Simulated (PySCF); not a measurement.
Structure problem from calculated spectra and properties.

Elements present: C, F, H and O. Monoisotopic mass: 172.0711 u.

- 13C NMR: chemical shifts (computed TMS as zero) by class: 130.1 (1 C), 107.5 (1 C), 76.1 (1 C), 27.1 (1 C), 24.7 (1 C), 14.0 (1 C) ppm [GIAO PBE0/pcSseg-1]
- Rotational structure: rotational constants A, B, C: 1.968, 0.564, 0.491 GHz [GFN2-xTB]
- Dipole: 2.47 D [PBE0/pcSseg-1]
- NMR, other nuclei: isotropic shieldings of nuclei other than C and H, by class: 176 (1 O), 236 (1 O), 242 (3 F) ppm [GIAO PBE0/pcSseg-1]
- 1H NMR: chemical shifts (computed TMS as zero) by class: 5.41 (1 H), 4.45 (1 H), 3.23 (1 H), 1.83 (1 H), 1.65 (3 H), 1.52 (1 H), 1.13 (3 H) ppm [GIAO PBE0/pcSseg-1]

Electronic properties: PySCF, gas phase, density fitting. Levels stand in brackets. Isolated species at its GFN2-xTB geometry (one conformer only). NMR values are class means; diastereotopic atoms form classes of their own.

Question: Which formula fits the mass and the elements?

Answer: C6H11F3O2 (calculated 172.0711). No other formula that holds each of these elements comes within 0.0003 u with a fitting electron parity and a possible valence count.

Question: What is the compound? Reason from the data.

Answer: Numbering: `[CH3:1][CH2:2][CH2:3][O:4][C@@H:5]([CH3:6])[O:7][C:8]([F:9])([F:10])[F:11]`. Its formula, C6H11F3O2, gives 0 degrees of unsaturation, so no ring and no π bond. 6 carbons fall into 6 classes; from least to most shielded: CF3 carbon [C8] (130.1 ppm), sp3 carbon bearing two oxygens [C5] (107.5 ppm), sp3 carbon bound to oxygen [C3] (76.1 ppm), chain CH2 carbon [C2] (27.1 ppm), methyl carbon [C6] (24.7 ppm), methyl carbon [C1] (14.0 ppm). Hydrogen classes from least to most shielded: 1 H on an sp3 carbon bearing two oxygens, C5 (5.41 ppm), 1 H on an sp3 carbon bound to oxygen, C3 (4.45 ppm), 1 H on an sp3 carbon bound to oxygen, C3 (3.23 ppm), 1 H on a chain CH2 carbon, C2 (1.83 ppm), 3 H on a methyl carbon, C6 (1.65 ppm), 1 H on a chain CH2 carbon, C2 (1.52 ppm), 3 H on a methyl carbon, C1 (1.13 ppm, a mean of values up to 0.8 ppm apart in this geometry). The other shieldings belong to: 176 ppm, ether oxygen [O7]; 236 ppm, ether oxygen [O4]; 242 ppm, fluorine of a CF3 group [F9/F10/F11]. The optimised geometry has point group C1 and is an asymmetric top. Structure: `CCCO[C@@H](C)OC(F)(F)F`. The assignments are read from this structure; whether some other isomer fits the data as well wasn't checked. The mirror image fits equally.

The PBE0/pcSseg-1 NMR shielding run behind this (22 atoms in its input) needed 46 s on one thread (processor not recorded).
